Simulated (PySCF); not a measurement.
# Polarisability of `C=C(OC)[C+](C)CC`

Species: C₇H₁₃O (charge +1).
Geometry (PBE0-D3(BJ)/def2-SVP, Å), atoms numbered from 1 in this order:
```xyz
21
C7H13O angstrom
C     -1.4327   -1.9411    0.7305
C     -0.9854   -0.7389    0.2668
O     -1.7505    0.3087   -0.0323
C     -3.1553    0.2190    0.1327
C      0.4204   -0.5006    0.0308
C      1.4706   -1.4780    0.3135
C      0.7840    0.8059   -0.5195
C      2.2364    1.1202   -0.7969
H     -0.7426   -2.7526    0.9520
H     -2.4942   -2.1383    0.8911
H     -3.5773   -0.5676   -0.5138
H     -3.5609    1.1913   -0.1668
H     -3.4156    0.0230    1.1855
H      2.0547   -1.6432   -0.6108
H      1.1455   -2.4364    0.7248
H      2.2006   -1.0084    0.9994
H      0.3004    1.5492    0.1525
H      0.1345    0.9396   -1.4127
H      2.3217    2.1371   -1.2017
H      2.8512    1.0787    0.1144
H      2.6739    0.4356   -1.5388
```

Level: CAM-B3LYP/def2-SVPD (PySCF), static field, nuclei fixed, core orbitals frozen in the response. The polarisability tensor in these axes (au):

```
x   111.49  11.27  -9.21
y    11.27  94.58 -13.72
z    -9.21 -13.72  66.76
```

Question: What are the eigenvalues, a third of the trace, and Δα (Δα² = ½Σ(αi − αj)² over the three pairs)?

Answer: Principal values 60.74, 91.02 and 121.08 au; mean 90.95 au = 13.48 Å³ = 14.99 × 10⁻⁴⁰ C²·m²/J; Δα = 52.26 au (57 % of the mean).

Question: Rayleigh depolarisation ratio (linearly polarised light, static tensor)?

Answer: ρ = 3Δα²/(45ᾱ² + 4Δα²) = 8192.1/(372198 + 10922.8) = 0.0214.

Question: Give the eigenvalues of the traceless quadrupole moment Θ = ½Σq(3rr − r²1), origin at the centre of nuclear charge.

Answer: -17.35, -0.02, 17.37 D·Å. The values depend on the origin, since the species is charged. The electronic extent ⟨r²⟩ about the same centre is 1233 bohr², a root-mean-square distance of 2.36 Å for the 62 electrons.

Question: Along which axes do the principal values lie, and how far do the nuclei extend along each?

Answer: Largest value along (0.83, 0.49, -0.26), where the nuclei span 6.65 Å; middle along (-0.55, 0.80, -0.24), 5.70 Å; least along (0.09, 0.35, 0.93), 1.84 Å. The response follows the extents in order.

Question: Form Σ f/ω² (atomic units) for the 10 lowest TDDFT singlets, given as eV and f, and set it beside the mean polarisability, which is this sum over all singlets: 3.55, 0.1268; 4.82, 0.0006; 5.45, 0.1970; 5.62, 0.0000; 5.72, 0.0005; 6.37, 0.0029; 6.39, 0.0882; 7.16, 0.0006; 7.18, 0.0009; 7.42, 0.0672.

Answer: They add up to 14.97 au, 16.5 % of the 90.95 au; the largest single term is 7.45 au, from the state at 3.55 eV. Terms in order: 7.45, 0.02, 4.91, 0.00, 0.01, 0.05, 1.60, 0.01, 0.01, 0.90 au. Higher excitations give the rest. The strengths listed sum to 0.485.

Geometry: PBE0-D3(BJ)/def2-SVP, one conformer, isolated ion.

These values come from a run that also computed excited states and ΔSCF ions. On Arm Neoverse V2, one thread, on a shared host, this took 3.6 min of wall time.
